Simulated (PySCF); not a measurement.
These compounds are isomers of formula C₈H₁₁OP.

A. SMILES c1(C)pcc(OC)cc1C
B. `C=Cc1cc(C)[pH]c1OC`
C. SMILES C[P@H](C1=CC=CC(C)=C1)=O
D. SMILES CC(=O)P1C=CC(C)C=C1
E. `CC#CP1CCC(=O)CC1`

Spectrum 1. ¹H NMR (500 MHz, computed): δ 6.88 (m, 2H), 6.73 (m, 2H), 3.12 (m, 1H), 2.47 (m, 3H), 0.91 (d, 3H). ¹³C{¹H} NMR (computed): δ 223.9 (C), 142.9 (CH), 131.7 (CH), 37.7 (CH), 33.9 (CH3), 19.3 (CH3).

Spectrum 2. ¹H NMR (500 MHz, computed): δ 2.46 (m, 4H), 2.25 (m, 4H), 2.12 (s, 3H). ¹³C{¹H} NMR (computed): δ 213.7 (C), 109.4 (C), 84.6 (C), 43.0 (CH2), 35.9 (CH2), 6.1 (CH3).

Spectrum 3. ¹H NMR (500 MHz, computed): δ 7.72 (m, 1H), 7.23 (m, 1H), 3.96 (s, 3H), 2.66 (m, 3H), 2.45 (s, 3H). ¹³C{¹H} NMR (computed): δ 169.7 (C), 167.5 (C), 149.3 (C), 133.8 (CH), 129.0 (CH), 55.2 (CH3), 25.2 (CH3), 24.9 (CH3).

Spectrum 4. ¹H NMR (500 MHz, computed): δ 7.29 (m, 1H), 7.11 (m, 1H), 5.47 (m, 1H), 5.31 (m, 1H), 4.95 (m, 1H), 3.96 (s, 3H), 2.32 (m, 3H). ¹³C{¹H} NMR (computed): δ 175.9 (C), 141.1 (CH), 136.5 (C), 135.1 (CH), 131.9 (C), 114.0 (CH2), 60.6 (CH3), 21.0 (CH3).

Spectrum 5. ¹H NMR (500 MHz, computed): δ 8.24 (m, 1H), 7.95 (m, 1H), 7.60 (m, 1H), 7.58 (m, 1H), 7.19 (m, 1H), 2.61 (s, 3H), 1.46 (m, 3H). ¹³C{¹H} NMR (computed): δ 145.0 (C), 140.0 (C), 138.0 (CH), 137.5 (CH), 133.2 (CH), 129.1 (CH), 24.0 (CH3), 21.9 (CH3).

[PySCF: geometry: GFN2-xTB; σ from GIAO-PBE0/pcSseg-1; no relativistic terms; single conformer; no solvent model; equivalent nuclei averaged]

References, each an isolated molecule treated in the same way: ¹H (σref 31.72), ¹³C (σref 186.93) against TMS. Splittings of carbon signals by F and P are missing where no couplings were computed. Where no couplings were computed, multiplicities follow the n + 1 count of equivalent neighbours, and m marks all less simple cases (inequivalent or close neighbours, rings, F or P nearby). Shifts are as computed. Against solution values, carbons near 30 ppm lie about +3 ppm off and those near 130 ppm about +5 ppm. Of 1211 compounds with measured shifts, 218 miss one by over three times the rms of a fit or turn the order of signals round; such compounds aren't used in these exercises.

Match each spectrum to its structure.

Answers

1–D, 2–E, 3–A, 4–B, 5–C.

- Spectrum 1 (D): 6 ¹³C signals; δC 142.9 is an alkene CH; δC 131.7 is an alkene CH.
- Spectrum 2 (E): 6 ¹³C signals; δC 213.7 is a ketone carbonyl carbon; δC 84.6 is an alkyne carbon.
- Spectrum 3 (A): 8 ¹³C signals; δC 167.5 is an aromatic carbon bearing oxygen; δC 133.8 is an aromatic CH.
- Spectrum 4 (B): 8 ¹³C signals; δC 135.1 is an alkene CH; δC 114.0 is a terminal =CH2 carbon.
- Spectrum 5 (C): 8 ¹³C signals; δC 138.0 is an aromatic CH; δC 137.5 is an aromatic CH.

Timing: 5 timed runs behind this (PBE0/pcSseg-1 NMR shielding; inputs of 21 atoms) took 55 s to 2.8 min of wall time each (median 98 s), on one thread of Intel Xeon Platinum 8259CL or Intel Xeon Platinum 8581C (where recorded). Some hosts were shared with other jobs.
